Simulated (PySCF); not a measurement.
Species: Mg3O3 cluster started as a six-membered ring, charge 0, multiplicity 1, gas phase. Level: CAM-B3LYP-D3(BJ)/def2-SVP // B3LYP-D3(BJ)/def2-SVP (PySCF). The multiplicity was assumed; other spin states weren't computed. The geometry has D3h symmetry (within 0.05 Å) and had no frequency check at the DFT level, so a distortion to lower symmetry isn't ruled out. 1 Ha = 27.2114 eV.

Relaxed geometry of the parent:
```xyz
6

Mg     1.7104    -0.0009     0.0045
O      0.9747     1.6861     0.0032
Mg    -0.8544     1.4817    -0.0018
O     -1.9476     0.0011    -0.0052
Mg    -0.8560    -1.4807    -0.0028
O      0.9728    -1.6872     0.0020
```

```tsv
state (all at the geometry of the parent)	total energy (Ha)
parent, N electrons	-825.64164
N − 1 electrons	-825.32023
N + 1 electrons	-825.66538
```

The lowest singlet excitation (Tamm–Dancoff, same level and geometry) is 3.64 eV; the HOMO lies at -7.99 eV against the vacuum level. Excitations are Tamm–Dancoff values on a coarser integration grid. The basis has no diffuse functions, so Rydberg states are missing or too high.

**Question.** Work out the vertical ionisation energy, the vertical electron affinity and the fundamental gap. How much is the lowest singlet exciton bound, and how far is −ε(HOMO) from the ionisation energy?

**Answer.** IE = E(N − 1) − E(N) = 0.32141 Ha = 8.75 eV. EA = E(N) − E(N + 1) = 0.02374 Ha = 0.65 eV. Both are measured against an electron at rest far away. Fundamental gap IE − EA = 8.10 eV. The basis has no diffuse functions, which puts the anion too high, so the affinity is too small and the gap too large. Exciton binding = fundamental gap − S1 = 8.10 − 3.64 = 4.46 eV for the lone molecule; screening in a film lowers it. IE − (−ε(HOMO)) = 8.75 − 7.99 = 0.76 eV, which is zero for the exact functional.
